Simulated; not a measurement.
Program: an electronic-structure code.

Input:

```yaml
crystal:
  periodic: [false, false, false]
  atoms:
    - { symbol: B, position_ang: [-0.346809, 1.331946, 0.178137] }
    - { symbol: O, position_ang: [0.552702, 0.32676, 0.357887] }
    - { symbol: C, position_ang: [0.262071, -0.958682, -0.036687] }
    - { symbol: F, position_ang: [0.51806, -1.779977, 0.992839] }
    - { symbol: Cl, position_ang: [1.308059, -1.413224, -1.410653] }
    - { symbol: H, position_ang: [-1.41868, 1.092217, -0.327] }
    - { symbol: H, position_ang: [-0.0012, 2.420413, 0.55189] }
    - { symbol: H, position_ang: [-0.782104, -1.076453, -0.362214] }
basis:
  gaussian: { orbitals: cc-pVDZ }
hamiltonian:
  xc: pbe0
neb:
  order_check: false
  images: 9
  f_tol: 0.05
  max_iterations: 8
  final_atoms:
    - { symbol: B, position_ang: [-0.34706245, 1.3324156, 0.17771123] }
    - { symbol: O, position_ang: [0.55626284, 0.32898304, 0.34850745] }
    - { symbol: C, position_ang: [0.26285772, -0.95841306, -0.03780501] }
    - { symbol: F, position_ang: [0.52047225, -1.77420278, 0.99574489] }
    - { symbol: Cl, position_ang: [1.30412945, -1.42197644, -1.4120237] }
    - { symbol: H, position_ang: [0.00320251, 2.42231701, 0.5433366] }
    - { symbol: H, position_ang: [-1.42538361, 1.09062552, -0.31212782] }
    - { symbol: H, position_ang: [-0.78237971, -1.07674889, -0.35914464] }
  initial_path:
    images:
      - { positions_ang: [[-0.346809, 1.331946, 0.178137], [0.552702, 0.32676, 0.357887], [0.262071, -0.958682, -0.036687], [0.51806, -1.779977, 0.992839], [1.308059, -1.413224, -1.410653], [-1.41868, 1.092217, -0.327], [-0.0012, 2.420413, 0.55189], [-0.782104, -1.076453, -0.362214]] }
      - { positions_ang: [[-0.35121887, 1.31683729, 0.17924107], [0.49956073, 0.29932786, 0.45438487], [0.24669555, -0.96005925, -0.02349919], [0.53028405, -1.83433238, 0.95762506], [1.33360741, -1.31303372, -1.38604849], [-1.21499581, 1.352175, -0.12605478], [-0.17458242, 2.16762411, 0.25994969], [-0.77725164, -1.0855389, -0.37139923]] }
      - { positions_ang: [[-0.35562874, 1.30172857, 0.18034515], [0.44641947, 0.27189571, 0.55088274], [0.2313201, -0.96143651, -0.01031137], [0.5425081, -1.88868776, 0.92241111], [1.35915581, -1.21284345, -1.36144399], [-1.01131162, 1.612133, 0.07489045], [-0.34796485, 1.91483522, -0.03199062], [-0.77239928, -1.09462479, -0.38058446]] }
      - { positions_ang: [[-0.36003862, 1.28661986, 0.18144922], [0.3932782, 0.24446357, 0.64738061], [0.21594465, -0.96281376, 0.00287644], [0.55473216, -1.94304314, 0.88719717], [1.38470422, -1.11265317, -1.33683948], [-0.80762743, 1.87209101, 0.27583567], [-0.52134727, 1.66204633, -0.32393093], [-0.76754691, -1.10371069, -0.38976969]] }
      - { positions_ang: [[-0.36444849, 1.27151115, 0.18255329], [0.34013694, 0.21703143, 0.74387848], [0.2005692, -0.96419102, 0.01606425], [0.56695621, -1.99739852, 0.85198322], [1.41025263, -1.0124629, -1.31223498], [-0.60394324, 2.13204901, 0.47678089], [-0.69472969, 1.40925743, -0.61587124], [-0.76269455, -1.11279659, -0.39895492]] }
      - { positions_ang: [[-0.36885836, 1.25640244, 0.18365736], [0.28699567, 0.18959928, 0.84037634], [0.18519374, -0.96556827, 0.02925206], [0.57918026, -2.0517539, 0.81676928], [1.43580103, -0.91227262, -1.28763047], [-0.40025905, 2.39200701, 0.67772612], [-0.86811212, 1.15646854, -0.90781155], [-0.75784219, -1.12188249, -0.40814015]] }
      - { positions_ang: [[-0.36449918, 1.27160507, 0.18246814], [0.34084911, 0.21747603, 0.74200257], [0.20072654, -0.96413723, 0.01584065], [0.56743866, -1.99624367, 0.8525644], [1.40946672, -1.01421338, -1.31250912], [-0.31956673, 2.39806901, 0.65084821], [-0.97956641, 1.14329994, -0.78867481], [-0.76274969, -1.11285577, -0.39834105]] }
      - { positions_ang: [[-0.36014, 1.2868077, 0.18127891], [0.39470254, 0.24535279, 0.64362879], [0.21625934, -0.96270618, 0.00242924], [0.55569706, -1.94073345, 0.88835953], [1.3831324, -1.11615415, -1.33738776], [-0.23887442, 2.40413101, 0.62397031], [-1.09102071, 1.13013133, -0.66953806], [-0.7676572, -1.10382905, -0.38854194]] }
      - { positions_ang: [[-0.35578081, 1.30201033, 0.18008968], [0.44855597, 0.27322954, 0.54525501], [0.23179213, -0.96127514, -0.01098218], [0.54395545, -1.88522323, 0.92415465], [1.35679808, -1.21809491, -1.36226641], [-0.15818211, 2.41019301, 0.5970924], [-1.20247501, 1.11696273, -0.55040131], [-0.7725647, -1.09480233, -0.37874284]] }
      - { positions_ang: [[-0.35142163, 1.31721297, 0.17890045], [0.50240941, 0.30110629, 0.44688123], [0.24732493, -0.9598441, -0.02439359], [0.53221385, -1.82971301, 0.95994977], [1.33046376, -1.32003568, -1.38714506], [-0.0774898, 2.41625501, 0.5702145], [-1.31392931, 1.10379412, -0.43126457], [-0.77747221, -1.08577561, -0.36894374]] }
      - { positions_ang: [[-0.34706245, 1.3324156, 0.17771123], [0.55626284, 0.32898304, 0.34850745], [0.26285772, -0.95841306, -0.03780501], [0.52047225, -1.77420278, 0.99574489], [1.30412945, -1.42197644, -1.4120237], [0.00320251, 2.42231701, 0.5433366], [-1.42538361, 1.09062552, -0.31212782], [-0.78237971, -1.07674889, -0.35914464]] }
  spring: -5.0
```

Launched with:

```bash
$ dft run input.yaml --threads 1 --pin off --max-ram 2048MiB --backend cpu --events-out ev --progress --plain --runs-dir out
```

Question: What happens when this is run?

Answer: The program refused the input.

```
Error: invalid value for `neb.spring`: must be finite and > 0; got -5 eV/Å²
```

Time and hardware: the PBE0/cc-pVDZ path search behind this (8 atoms in its input) lasted 0.06 s of wall time on one thread of Intel Xeon Platinum 8488C (Sapphire Rapids). The host was shared with other jobs. The program was a development build.
